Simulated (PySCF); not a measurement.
CAuClO, charge +1, quartet, at a GFN2-xTB geometry of the parent state, neutral triplet Au(Cl)(CO) (such geometries of metal compounds can be far from the true shape) (the multiplicity is a formal guess) (core potentials on Au).

Input for PySCF:
```python
from pyscf import gto, scf

mol = gto.M(
    atom='''
Au   -0.061355   -0.164237   -0.125663
Cl   -0.020097    2.000007   -1.036711
O     0.375340   -1.951087    2.201528
C     0.364330   -0.902782    1.656542
''',
    basis='def2-svp',
    ecp={'Au': 'def2-svp'},
    charge=1,
    spin=3,
    verbose=4,
)

mf = scf.ROHF(mol)
mf.kernel()
```

Problem. Give the nuclear repulsion energy at the level HF/def2-SVP (PySCF).

Solution. 179.5409 Eh

Problem. Give the total energy at the level HF/def2-SVP.

Solution. -706.3252 Eh

Problem. Predict the number of basis functions from HF/def2-SVP.

Solution. 78

Problem. Estimate the Mulliken (on the basis functions themselves) charges in atom order that HF/def2-SVP returns for this input.

Solution. Au1 0.71, Cl2 0.24, O3 -0.12, C4 0.18

These values belong to the state on which the SCF converged, which isn't shown to be the lowest.
